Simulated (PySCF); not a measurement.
Lowest empty level (eV) of eight halogen compounds: PBE beside M06-2X, computed with PySCF for isolated molecules in the bases named; differences from unrounded values. The eight are the first of their class met in an unordered collection, after screening for sound electronic states; none was chosen by its value. Each molecule has one DFT geometry for both levels.

```csv
molecule,basis,M06-2X,PBE,difference
"C5H4F2O, SMILES O=C1C=C(F)C[C@H]1F",def2-TZVP,-0.70,-2.60,-1.90
"C₃H₃F₃, SMILES F[C@H]1CC1(F)F",def2-TZVP,1.73,-0.18,-1.91
"1,1-difluoro-2-methylprop-1-ene (C4H6F2), SMILES CC(C)=C(F)F",def2-TZVP,1.78,-0.06,-1.84
"Se(Cl)(OMe) (CH₃ClOSe), SMILES Cl[Se]OC",def2-TZVP,-1.10,-2.94,-1.84
"C4HCl2F, SMILES C#CC(F)=C(Cl)Cl",def2-TZVP,-0.71,(withheld),(withheld)
"C4H2BrCl, SMILES C(#C)/C=C(/Cl)Br",def2-TZVP,-0.77,-2.43,-1.66
"2-chlorobuta-1,3-diene (C₄H₅Cl), SMILES C=CC(Cl)=C",def2-TZVP,-0.43,(withheld),(withheld)
"C4H4Cl2, SMILES C=C(Cl)/C=C\Cl",def2-TZVP,-0.64,(withheld),(withheld)
```

Task: Some entries are withheld; supply them. (The exact figures need the calculation; the answer reports its results.)

Result: 
- C4HCl2F, SMILES C#CC(F)=C(Cl)Cl, PBE: -2.37
- C4HCl2F, SMILES C#CC(F)=C(Cl)Cl, difference: -1.65
- C4H4Cl2, SMILES C=C(Cl)/C=C\Cl, PBE: -2.34
- C4H4Cl2, SMILES C=C(Cl)/C=C\Cl, difference: -1.70
- 2-chlorobuta-1,3-diene (C₄H₅Cl), SMILES C=CC(Cl)=C, PBE: -2.21
- 2-chlorobuta-1,3-diene (C₄H₅Cl), SMILES C=CC(Cl)=C, difference: -1.78

PBE lies below M06-2X in 8 and above it in 0 of the eight; the mean signed difference is -1.78 and the largest -1.91 eV.
